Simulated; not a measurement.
**Ligand exchange: GaH2I + C2H3F3O → GaH2(OH) + C2H2F3I**

Species: GaH2I `[GaH2][I]`, singlet; C2H3F3O (2,2,2-trifluoroethanol) `OCC(F)(F)F`, singlet; GaH2(OH), singlet; C2H2F3I (1,1,1-trifluoro-2-iodoethane) `FC(F)(F)CI`, singlet. The partners trade I for OH: Ga–I and C–OH bonds give way to Ga–OH and C–I.

Shapes, held fixed at every level: PBE0-D4/def2-TZVP. Flexible molecules stand in one conformer, not always the lowest. Programs: an electronic-structure code. The zero-point and thermal change to 298 K, harmonic and unscaled (PBE0-D4/def2-TZVP), is -5.4 kJ/mol.

```
                level                    kind  ΔH(298 K) (kJ/mol)  less CCSD(T)/def2-TZVPP
          HF/def2-SVP            Hartree–Fock               +85.3                    +54.7
 r2SCAN-D4/def2-TZVPP                meta-GGA               +38.1                     +7.5
  BHLYP-D4/def2-TZVPP           global hybrid               +49.1                    +18.5
r2SCAN0-D4/def2-TZVPP           global hybrid               +47.0                    +16.4
   wB97X-V/def2-TZVPP  range-separated hybrid               +38.9                     +8.3
     CCSD(T)/def2-SVP   coupled cluster or CI               +52.7                    +22.1
   CCSD(T)/def2-TZVPP   coupled cluster or CI               +30.6                      0.0
```

The highest level, CCSD(T)/def2-TZVPP, gives ΔH(298 K) = +30.6 kJ/mol; the levels span +30.6 to +85.3. The column of differences is taken from that level and isn't an error. No measured value is set beside it here. For atoms past krypton def2 sets carry core potentials with scalar relativity. Relativity is left out for Ga. Outer-core shells of Ga, I are correlated in most correlated rows, in sets that cover them unevenly. CCSD(T)/def2-TZVPP lies outside the range of all other levels here, so it shouldn't be taken on trust.

Time and hardware: 28 timed runs behind this (inputs of 4 to 9 atoms) took 0.85 s to 4.8 min of wall time each (median 3.3 s), on 2 to 4 threads of AMD EPYC 9R45 or Arm Neoverse V2 (where recorded). Among them: BHLYP-D4/def2-TZVPP single point (4 runs), 0.85 to 2.9 s each; PBE0-D4/def2-TZVP vibrational analysis (4 runs), 29 s to 2.1 min each. The times give a sense of scale, and aren't a controlled comparison. Some hosts were shared, so the times are rough. The program was a development build.
